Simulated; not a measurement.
One start relaxed at several levels (unnamed code in def2-TZVP with def2 ECPs; the program runs unrestricted): HfCl3, multiplicity 2.

```xyz
4

Hf     0.0175     0.0272     0.0339
Cl     2.0996    -0.3876    -0.5521
Cl    -0.8603    -0.9132     1.7954
Cl    -1.2569     1.2736    -1.2772
```
Charge 0, spin multiplicity 2.

Bonds are judged by distance (1.2 times the sum of covalent radii, 1.32 for bridging hydrogen, 1.5 where pieces are held stiffly; atoms across a flat four-ring of two O, N, S or halogen bridges, and doubly bridged s-block atoms, are not joined).

The multiplicity alone is fixed; the levels may sit in different spatial states.

```tsv
level	first stationary point	lowering from it (kcal/mol)	final structure	point group	Cl–Hf bonds (Å)	lowest mode (cm⁻¹)	rough cost (core-s, shared machine)
PBE	minimum	0.0	same bonds, trigonal planar	D3h	2.334	51	50
r2SCAN	minimum	0.0	same bonds, trigonal planar	D3h	2.330	59	200
B3LYP (VWN5)	minimum	0.0	same bonds, trigonal planar	D3h	2.343	56	200
PBE0	minimum	0.0	same bonds, trigonal planar	D3h	2.325	54	200
```

No other multiplicity that converged ends lower. At the end point <S²> = 0.75. Spin–orbit coupling is left out, which matters for heavy atoms.
